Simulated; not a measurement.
Ionisation ladder of zinc, from Zn to Zn21+. Each ion is in the ground configuration listed by NIST, and IE = E(next ion) - E(this ion). Method: non-relativistic Kohn-Sham, TPSS, spin-polarised, spherical densities, point nucleus; open shells are filled with parallel spins first; meta-GGA in the generalised Kohn-Sham scheme; computed with a radial shooting solver on a logarithmic mesh with Libxc functionals.

| species | configuration | E (hartree) | IE, Delta-SCF (eV) | -e(HOMO) (eV) | HOMO | IE, NIST (eV) | kind | error (eV) |
|---|---|---|---|---|---|---|---|---|
| Zn | [Ar] 3d10 4s2 | -1779.45155 | 9.151 | 5.793 | 4s | 9.394 | exp. | -0.243 |
| Zn+ | [Ar] 3d10 4s1 | -1779.11524 | 18.069 | 14.158 | 4s up | 17.964 | exp. | +0.104 |
| Zn2+ | [Ar] 3d10 | -1778.45123 | 40.369 | 30.922 | 3d | 39.723 | exp. | +0.646 |
| Zn3+ | [Ar] 3d9 | -1776.96768 | 61.057 | 50.286 | 3d down | 59.57 | exp. | +1.484 |
| Zn4+ | [Ar] 3d8 | -1774.72389 | 84.110 | 72.219 | 3d down | 83 | semi-emp. | +1.510 |
| Zn5+ | [Ar] 3d7 | -1771.63291 | 109.21 | 96.340 | 3d down | 108 | semi-emp. | +1.2 |
| Zn6+ | [Ar] 3d6 | -1767.61966 | 136.08 | 122.37 | 3d down | 134 | semi-emp. | +2.2 |
| Zn7+ | [Ar] 3d5 | -1762.61876 | 174.18 | 158.88 | 3d up | 174 | semi-emp. | +0.3 |
| Zn8+ | [Ar] 3d4 | -1756.21769 | 205.90 | 189.77 | 3d up | 203 | semi-emp. | +2.9 |
| Zn9+ | [Ar] 3d3 | -1748.65103 | 239.21 | 222.30 | 3d up | 238 | theory | +1.2 |
| Zn10+ | [Ar] 3d2 | -1739.86028 | 274.01 | 256.37 | 3d up | 274.4 | semi-emp. | -0.4 |
| Zn11+ | [Ar] 3d1 | -1729.79075 | 310.16 | 291.87 | 3d up | 311 | semi-emp. | -0.6 |
| Zn12+ | [Ar] | -1718.39271 | 418.06 | 400.57 | 3p | 418 | semi-emp. | +0.5 |
| Zn13+ | [Ne] 3s2 3p5 | -1703.02939 | 453.18 | 435.60 | 3p down | 453.4 | semi-emp. | -0.2 |
| Zn14+ | [Ne] 3s2 3p4 | -1686.37531 | 488.10 | 470.74 | 3p down | 491 | semi-emp. | -2.5 |
| Zn15+ | [Ne] 3s2 3p3 | -1668.43786 | 536.60 | 517.73 | 3p up | 540 | semi-emp. | -3.4 |
| Zn16+ | [Ne] 3s2 3p2 | -1648.71829 | 574.42 | 555.50 | 3p up | 578 | semi-emp. | -3.4 |
| Zn17+ | [Ne] 3s2 3p1 | -1627.60890 | 611.92 | 593.29 | 3p up | 613 | semi-emp. | -1.4 |
| Zn18+ | [Ne] 3s2 | -1605.12123 | 688.94 | 672.48 | 3s | 698 | semi-emp. | -8.6 |
| Zn19+ | [Ne] 3s1 | -1579.80304 | 730.99 | 714.31 | 3s up | 737.37 | semi-emp. | -6.4 |
| Zn20+ | [Ne] | -1552.93961 | 1846.7 | 1791.3 | 2p | 1847 | semi-emp. | -0.1 |
| Zn21+ | [He] 2s2 2p5 | -1485.07519 | 1957.8 | 1902.2 | 2p down | 1961 | semi-emp. | -3.2 |

Reference values: NIST Atomic Spectra Database (exp. = measured, semi-emp. = semi-empirical, theory = theoretical value adopted there). Errors are taken from the NIST values before rounding. The ionisation energy per charge of the ion left behind rises most, in proportion, at Zn20+ ([Ne]), from 36.550 to 87.937 eV. Against the entries that are not theoretical the mean signed error is +0.2 % and the largest -2.6 %. Relativity is left out here; it binds the outer s electron of Zn19+ more strongly by about 4.8 eV or 0.66 % (one-electron estimate). Open shells are spherical and high-spin; term and fine-structure splittings are not resolved.

Cost: 23 timed runs behind this took 0.07 to 0.17 s of wall time each (median 0.1 s), on one thread (processor not recorded).
